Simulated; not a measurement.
Reactions of CH₆B₂ (`BBC`).

Computed with an electronic-structure code on PBE0-D4/def2-TZVP structures; ΔE is electronic, products minus reactants. CBS: MP2 limit from def2 TZ/QZ plus the TZ coupled-cluster correction, frozen cores. This one scheme is used for every species. DFT in def2-TZVPP. Elements past krypton have def2 core potentials. For Br, Ge, Nb, Sn outer-core shells are correlated without core-valence functions, which leaves a few kJ/mol of doubt a bond. Scalar relativity is left out up to krypton. Each species was taken in one conformer, which may not be the lowest.

```csv
reaction,CCSD/CBS(def2) (kcal/mol),ωB97M-V (kcal/mol),CCSD(T)/CBS(def2) (kcal/mol)
`BBC` + `C=CCN[SiH2]Cl` → `BBC=C` + `CCN[SiH2]Cl`,-1.9,-1.2,-2.0
`BBC` + HBr → `BBBr` + CH₄,-21.9,-20.7,-22.3
`BBC` + `C=C[Si](N)(O)F` → `C=C[Si](N)(F)OC` + `BB`,23.8,23.5,24.1
`BBC` + `C[SiH](O)F` → `BBO[SiH](C)F` + CH₄,-29.4,-28.9,-29.4
`BBC` + `[SiH3]CS` → `BB(C)C[SiH3]` + H₂S,-17.8,-17.8,-18.0
`BBC` + `[NH2][Nb](=[O])([OH])[OH]` → `BBN` + `[CH3][Nb](=[O])([OH])[OH]`,-12.3,-12.7,-12.5
`BBC` + `NB(O)Cl` → `BB(C)Cl` + `NBO`,-2.7,-2.3,-3.2
`BBC` + `C[CH2][GeH2][SiH3]` → `B[CH2][GeH2][SiH3]` + `CBC`,-20.8,-22.5,-21.6
`BBC` + `N[SiH](O)[Si](N)(F)F` → `CBBO` + `N[SiH2][Si](N)(F)F`,-3.3,-3.5,-3.6
`BBC` + `[NH2][SnH2][OH]` → `CBN` + `[BH2][SnH2][OH]`,-33.0,-33.7,-33.0
```

Largest T1 diagnostic: 0.022, for `[NH2][Nb](=[O])([OH])[OH]`.

Wall times of runs on species here (2 to 15 atoms): PBE0-D4/def2-TZVPP single point (30 runs), 0.25 to 17 s each on 2 to 4 threads, plus one NVIDIA H100 GPU for 5 of the runs; PBE0-D4/def2-TZVP vibrational analysis (22 runs), 1.7 s to 3.8 min each on 2 to 4 threads. They ran on various AMD EPYC, Arm Neoverse and Intel Xeon processors (where recorded). Some hosts and some GPUs were shared, so the times are rough. The program was a development build.
